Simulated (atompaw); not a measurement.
# Pseudopotential generation for Sb (Z = 51): PAW (atompaw), PBE, scalar-relativistic.

Sb, PAW, made with atompaw 4.2.0.5 (PBE, scalar-relativistic). Core [Kr] 4d10, reference 5s2 5p3. Waves: 5s (bound): rc 2.35 bohr; 5s channel at -0.5 Ry: rc 2.10 bohr; 5p (bound): rc 2.35 bohr; 5p channel at 2.2 Ry: rc 2.35 bohr; 5d channel at 0.3 Ry: rc 2.35 bohr; 5d channel at 2.4 Ry: rc 2.35 bohr. Local part: troulliermartins scheme with l = 3 at 0 Ry, radius 1.90 bohr. Core correction: smooth core density matched at 1.30 bohr. Augmentation charge: besselshape compensation charge, radius 1.90 bohr; PAW radius 2.35 bohr; waves and projectors: custom rrkj gramschmidtortho.

All-electron outer shells of the reference configuration (PBE, scalar-relativistic, ld1.x):

```
shell  level (eV)  outermost node (bohr)  outermost maximum (bohr)
   4p     -101.79                   0.39                      0.76
   4d      -33.51                   0.38                      0.84
   5s      -12.83                   0.95                      1.90
   5p       -4.83                   1.04                      2.35
```

(1) Is a potential produced?

Answers

(1) No. atompaw 4.2.0.5 stopped with "atompaw: The overlap operator has at least one negative eigenvalue!": the overlap operator built from these waves and projectors is not positive definite.

Run time: the atompaw run behind this lasted 3.8 s of wall time on one thread (processor not recorded).
